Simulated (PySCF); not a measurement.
Constitutional and geometric isomers with formula CH8Si3. All species are isolated molecules in the gas phase. One relaxed conformer stands for each flexible species; it need not be the lowest. Strings in code marks are SMILES.

The numbers are results of PySCF with PBE-D3(BJ)/def2-TZVP // PBE0-D3(BJ)/def2-TZVP, not measurements. 

```tsv
species	dipole moment (D)	LUMO (eV)	HOMO–LUMO gap (eV)
`[SiH3][Si@@H]1C[SiH2]1`	0.51	-1.29	4.41
`[SiH2]=C[SiH2][SiH3]` (Si–C–Si–Si torsion 0°)	–	-2.51	3.48
`C[SiH2][SiH]=[SiH2]` (C–Si–Si–Si torsion 2°)	–	-2.50	2.60
`C1[SiH2][SiH2][SiH2]1`	0.65	-1.66	4.50
`C[Si](=[SiH2])[SiH3]`	1.31	-2.29	2.63
`C/[SiH]=[SiH]/[SiH3]`	1.63	-2.36	2.60
`[SiH3]/[SiH]=[SiH]\C`	1.38	-2.37	2.58
`[SiH2]=C([SiH3])[SiH3]`	1.86	-2.75	3.40
```
